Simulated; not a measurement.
Results of a calculation; reference values are marked as such.
All-electron atom: Ra2+ in [Xe] 4f14 5d10 6s1 6p6 7s1 (not the ground configuration). Level of theory: Dirac Kohn-Sham, HCTH/407, spin-unpolarised, spherical densities, point nucleus (a radial shooting solver on a logarithmic mesh with Libxc functionals).

Unscreened Slater integrals over Kohn-Sham orbitals (hartree). Large and small components are both included.

F0(7s1/2,7s1/2): 0.23465
F0(7s1/2,6p3/2): 0.28176
G1(7s1/2,6p3/2): 0.034814
F0(7s1/2,6p1/2): 0.28640
G1(7s1/2,6p1/2): 0.023544
F0(7s1/2,6s1/2): 0.29072
G0(7s1/2,6s1/2): 0.014224
F0(6p3/2,6p3/2): 0.43832
F2(6p3/2,6p3/2): 0.24086
F0(6p3/2,6p1/2): 0.46079
G2(6p3/2,6p1/2): 0.24226
F0(6p3/2,6s1/2): 0.48128
G1(6p3/2,6s1/2): 0.28999
F0(6p1/2,6p1/2): 0.48894
F0(6p1/2,6s1/2): 0.51531
G1(6p1/2,6s1/2): 0.35263
F0(6s1/2,6s1/2): 0.54807

Cost: the calculation behind this needed 0.19 s of wall time on one thread (processor not recorded).
